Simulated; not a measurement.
Values are calculated unless marked as measured or tabulated.
All-electron atom: N II in [He] 2s2 2p1 3d1 (not the ground configuration). Code: a radial shooting solver on a logarithmic mesh with Libxc functionals. Model: scalar-relativistic Kohn-Sham, PBEsol, spin-polarised, spherical densities, finite nucleus; open shells are filled with parallel spins first; Fermi nuclear charge, rms radius 2.5582 fm.

X-ray form factor f0, the Fourier transform of the density (f0(0) = 6):

| sin(theta)/lambda (1/angstrom) | f0 (electrons) |
|---|---|
| 0.05 | 5.530 |
| 0.1 | 4.788 |
| 0.15 | 4.260 |
| 0.2 | 3.818 |
| 0.25 | 3.383 |
| 0.3 | 2.975 |
| 0.4 | 2.332 |
| 0.5 | 1.927 |
| 0.6 | 1.690 |
| 0.8 | 1.442 |
| 1 | 1.269 |
| 1.25 | 1.054 |
| 1.5 | 0.850 |
| 2 | 0.530 |

Run time: the calculation behind this took 0.09 s on one thread (processor not recorded).
